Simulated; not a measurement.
Au(NCMe)Cl (C2H3AuClN). Charge 0, multiplicity 1. Geometry PBE0-D4/def2-SVP, basis def2-TZVP.

```tsv
atom	x (Å)	y (Å)	z (Å)
Au1	1.7613	1.0541	1.8904
N2	0.5031	0.3142	0.5482
C3	-0.2221	-0.1255	-0.2332
C4	-1.1318	-0.6756	-1.2137
H5	-1.1283	-1.7738	-1.1536
H6	-0.8224	-0.3713	-2.2242
H7	-2.1518	-0.3098	-1.0258
Cl8	3.1920	1.8877	3.4119
```

```tsv
run	HOMO (eV)	LUMO (eV)
A	-9.53	1.25
B	-5.80	-1.89
C	-6.00	-2.12
D	-5.73	-1.80
E	-6.97	-0.95
F	-8.05	0.09
```

In the def2 sets Au takes a core potential; there is no spin–orbit coupling. LC-ωPBE has ω = 0.4 bohr⁻¹.

Question: The runs used BHLYP, LC-ωPBE, LDA (SPW92), PBE, PBE0, revPBE. Estimate which is which.

Answer: A LC-ωPBE (range-separated); B PBE (0 % exact exchange); C LDA (SPW92) (0 % exact exchange); D revPBE (0 % exact exchange); E PBE0 (25 % exact exchange); F BHLYP (50 % exact exchange). Exact exchange lowers occupied and raises empty levels; among semilocal functionals meta-GGAs tend to open the gap a little, and such runs are hard to tell apart. The gap grows from 3.88 eV (LDA (SPW92)) to 10.78 eV (LC-ωPBE).

Time and hardware: 6 timed runs behind this (inputs of 8 atoms) took 0.9 to 2 s of wall time each (median 1.7 s), on 4 threads of Arm Neoverse V2. Of these: LC-wPBE/def2-TZVP single point, 1.8 s; PBE0-D4/def2-TZVP single point, 1.8 s. Each time covers all that its run computed. The hosts were shared, so the times are rough. The program was a development build.
